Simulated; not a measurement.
Results of a calculation; reference values are marked as such.
Species: Nd3+. Configuration: [Xe] 4f3. Code: a radial shooting solver on a logarithmic mesh with Libxc functionals. Model: scalar-relativistic Kohn-Sham, B86b exchange with PBE correlation, spin-polarised, spherical densities, finite nucleus; open shells are filled with parallel spins first (spin-orbit coupling, left out, can overturn this in heavy ions); Fermi nuclear charge, rms radius 4.9123 fm.

Normalised radial functions P(r) = r R(r), r in bohr:

r          4f up
0.001681  0.0000
0.002549  0.0000
0.003864  0.0000
0.005857  0.0000
0.008878  0.0000
0.01346   0.0001
0.0204    0.0003
0.03093   0.0012
0.04726   0.0052
0.07164   0.0197
0.1086    0.0663
0.1646    0.1887
0.2495    0.4338
0.3783    0.7675
0.5734    1.0027
0.8692    0.9403
1.318     0.6460
1.997     0.3180
3.052     0.0964
4.627     0.0145

4f up: eigenvalue -31.710 eV, 0 radial nodes, <r> = 0.965 bohr, 90 % of the charge inside 1.64 bohr.

Run time: the calculation behind this took 0.26 s on one thread (processor not recorded).
